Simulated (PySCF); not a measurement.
Ga(H)2(OH)(AsH3) (AsGaH6O), SMILES [AsH3].[OH][GaH2] (of its parts, which are bonded in the computed structure), neutral, multiplicity 1.

Geometry optimised at PBE0-D3(BJ)/def2-SVP. The structure was generated by enumeration; whether it is a known compound was not checked.

Method: C-PCM-M06-2X/def2-SVP (PySCF 2.14.0).

The values are the electrostatic part of the solvation free energy, E(continuum) − E(gas) at the gas-phase geometry, in a cavity of scaled van der Waals radii (PySCF's table); cavitation and dispersion terms are not included. A continuum can't describe solvent molecules that bind to the metal. In vacuum the orbital gap is 9.73 eV. The dipole moment in vacuum is 3.23 D.

Computed values in water (ε = 78.36), N,N-dimethylformamide (ε = 37.22), ethanol (ε = 24.85):
```json
[
 {"solvent": "water", "ε": "78.36", "ΔG(elec) (kcal/mol)": "-7.8", "dipole (D)": "4.17", "gap (eV)": "9.79"},
 {"solvent": "N,N-dimethylformamide", "ε": "37.22", "ΔG(elec) (kcal/mol)": "-7.6", "dipole (D)": "4.16", "gap (eV)": "9.79"},
 {"solvent": "ethanol", "ε": "24.85", "ΔG(elec) (kcal/mol)": "-7.5", "dipole (D)": "4.14", "gap (eV)": "9.79"}
]
```
